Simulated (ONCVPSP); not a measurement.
# Before and after: ONCV potential for Np

Np, optimised norm-conserving Vanderbilt (ONCV), made with ONCVPSP 4.0.1 (LDA (Perdew-Wang 92), scalar-relativistic). Core [Xe] 4f14 5d10, reference 5f4 6s2 6p6 6d1 7s2. Waves: 6s+7s: rc 2.05 bohr, ncon 4, nbas 7, qcut 4.9 1/bohr, 2 projectors; 6p: rc 2.90 bohr, ncon 5, nbas 8, qcut 6 1/bohr, 2 projectors, debl 3.8 Ha; 6d: rc 3.55 bohr, ncon 3, nbas 8, qcut 4.7 1/bohr, 2 projectors, debl 3.9 Ha; 5f: rc 1.45 bohr, ncon 4, nbas 9, qcut 12.9 1/bohr, 2 projectors, debl 3.3 Ha. Local part: polynomial inside 1.20 bohr (lpopt 5, dvloc0 0 Ha). Core correction: Teter function, fcfact 4.5, rcfact 1.05.

Change: p: qcut 3.8.

Cutoffs: the cutoffs (Ha) at which the residual kinetic energy of the hardest occupied pseudo-wave falls to 1 and 0.1 mHa per electron; they do not see the model core or the augmentation charge, which bear on the density cutoff. Errors are all-electron minus pseudo energies relative to the spin-unpolarised reference configuration.

Problem. Predict the effect on cutoff, ghosts and configuration errors.

Solution. The potential gets neither clearly harder nor softer (56 Ha and 64 Ha → 56 Ha and 64 Ha); both files keep a bound ghost (s); of the 3 tests that both files solve, the error grows in 0 and shrinks in 1 by more than 15 % and 0.3 meV (median size 10.1 → 10.0 meV).

```tsv
quantity	base	changed
cutoff, loose	56 Ha	56 Ha
cutoff, tight	64 Ha	64 Ha
loose cutoff by channel	s 11 Ha, p 10 Ha, d 5.1 Ha, f 56 Ha	s 11 Ha, p 4.9 Ha, d 5.1 Ha, f 56 Ha
bound ghosts	s	s
GHOST(+) flags under 300 eV	p at 23.0 eV, d at 110.8 eV	p at 23.0 eV, d at 110.8 eV
tests with a reliable result	3 of 4	3 of 4
error for 5f4 6s2 6p6 6d1 7s1, meV [ΔE 7.04 eV]	-3.9	-3.9
error for 5f4 6s2 6p6 6d1 7s0, meV [ΔE 19.59 eV]	-10	-10
error for 5f5 6s2 6p6 6d0 7s1, meV [ΔE 5.54 eV]	-67	-54
s: phases at 2.08 bohr within 0.05 rad from the reference energy up to (Ha; the scan ends near 5)	to the end of the scan	to the end of the scan
p: phases at 2.95 bohr within 0.05 rad from the reference energy up to (Ha; the scan ends near 5)	0.3	0.2
d: phases at 3.61 bohr within 0.05 rad from the reference energy up to (Ha; the scan ends near 5)	n/a	n/a
f: phases at 1.47 bohr within 0.05 rad from the reference energy up to (Ha; the scan ends near 5)	to the end of the scan	to the end of the scan
rms error of d²Exc/dni dnj with the model core, mHa	3.32	3.34
```

 A true bound ghost makes a file unfit for plane-wave use even where its test errors are small: the radial tests pick states by their node count and pass the ghost by.

The phases are scanned on a grid, which can step over a narrow ghost, so a range of agreement may be shorter than given.

Cost: of two timed runs behind this, the shorter took 6.8 s of wall time and the longer 6.9 s, on one thread (processor not recorded).
